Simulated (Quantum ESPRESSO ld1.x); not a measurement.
Results of a calculation; reference values are marked as such.
Question: The aim is neutral mendelevium in [Rn] 5f13 7s2. What will ld1.x (Quantum ESPRESSO 7.5) do with this input?

```
 &input
    zed=101.0,
    iswitch=1,
    rel=1,
    lsd=2,
    dft='PW',
    config='[Rn] 5f13 7s2',
    verbosity='high',
    prefix='ld1',
    max_out_wfc=37,
    file_charge='ld1.rho',
 /
```

Answer: Refused. The program stops in ld1_readin with "lsd not correct": lsd takes 0 or 1.

Output (excerpt):

```
     Program LD1 v.7.5 starts

 %%%%%%%%%%%%%%%%%%%%%%%%%%%%%%%%%%%%%%%%%%%%%%%%%%%%%%%%%%%%%%%%%%%%%%%%%%%%%%
     Error in routine ld1_readin (1):
     lsd not correct
 %%%%%%%%%%%%%%%%%%%%%%%%%%%%%%%%%%%%%%%%%%%%%%%%%%%%%%%%%%%%%%%%%%%%%%%%%%%%%%

     stopping ...
```

Run on one thread of a shared host, so times are rough (Intel(R) Xeon(R) Processor @ 2.60GHz): 0.48 s of CPU time, 0.51 s wall.
